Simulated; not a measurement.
Reactions of `FBB[SiH3]`.

Program: an electronic-structure code. Geometries: PBE0-D4/def2-TZVP. ΔE: electronic, gas phase. CBS: MP2 limit from def2 TZ/QZ plus the TZ coupled-cluster correction, frozen cores. This one scheme is used for every species. Functionals use def2-TZVPP. For Mg outer-core shells are correlated without core-valence functions, which leaves a few kJ/mol of doubt a bond. One conformer a species, not always the lowest.

| reaction | ωB97M-V (eV) | HF/CBS(def2) (eV) |
| --- | --- | --- |
| `FBB[SiH3]` + `CNC` → `CN(C)B[SiH3]` + `BF` | -1.84 | -1.64 |
| `FBB[SiH3]` + `BO` → `BOB[SiH3]` + `BF` | -1.20 | -1.40 |
| `FBB[SiH3]` + `[NH2][Al]([Cl])[Cl]` → `NBBF` + `[SiH3][Al]([Cl])[Cl]` | -0.66 | -0.53 |
| `FBB[SiH3]` + `OCF` → `FCOB[SiH3]` + `BF` | -1.49 | -1.50 |
| `FBB[SiH3]` + `C[O][Mg][NH2]` → `[NH2][Mg][O][SiH3]` + `CBBF` | -2.45 | -2.57 |
| `FBB[SiH3]` + `C[SiH2]BCl` → `[SiH3][SiH2]BCl` + `CBBF` | -0.23 | -0.20 |
| `FBB[SiH3]` + `C[SiH2]O` → `C[SiH2]OB[SiH3]` + `BF` | -1.57 | -1.64 |
| `FBB[SiH3]` + `CC(C)=CCl` → `CC(C)=CBF` + `[SiH3]BCl` | -2.05 | -2.09 |
| `FBB[SiH3]` + `[F][AlH][CH](F)[SiH3]` → `FC([SiH3])B[SiH3]` + `F[BH][AlH][F]` | -0.03 | 0.21 |
| `FBB[SiH3]` + `[CH3][AlH][CH2]F` → `F[CH2][AlH][SiH3]` + `CBBF` | -0.17 | -0.22 |

Q: Give the CCSD(T)/CBS values in the same order. (An estimate is asked.)

A: Computed: -1.86, -1.21, -0.66, -1.47, -2.48, -0.24, -1.56, -2.04, -0.02, -0.20 eV.

Largest T1 diagnostic: 0.015, for `NBBF`.

Wall-clock times of runs on species here (4 to 15 atoms): PBE0-D4/def2-TZVPP single point (26 runs), 0.3 to 7 s each; wB97M-V/def2-TZVPP single point (26 runs), 1.1 to 28 s each; PBE0-D4/def2-TZVP relaxation (26 runs), 1.9 s to 1.8 min each; PBE0-D4/def2-TZVP vibrational analysis (21 runs), 2.1 s to 3.5 min each. They ran on 2 to 4 threads of various AMD EPYC, Arm Neoverse and Intel Xeon processors (where recorded). Some hosts were shared, and the program was a development build.
